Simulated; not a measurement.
Level of theory: PBE-D3(BJ)/def2-SVP. Gas-phase values, no solvent.

Reference species: (HSiO1.5)4 cage, tetrahedron (neutral, multiplicity 1).

```json
{
  "HOMO–LUMO gap": "7.44 eV",
  "LUMO": "-0.21 eV",
  "HOMO": "-7.65 eV"
}
```

After one change: the HOMO–LUMO gap falls by 0.61 eV; the LUMO falls by 0.17 eV; the HOMO increases by 0.45 eV.

Problem. Name the change that produced these shifts. The new species is one of these.
A. (HSiO1.5)6 cage, 3-membered prism
B. (HSiO1.5)8 cage, 4-membered prism
C. (HSiO1.5)12 cage, 6-membered prism
D. (HSiO1.5)20 cage, dodecahedron

Solution. B, (HSiO1.5)8 cage, 4-membered prism
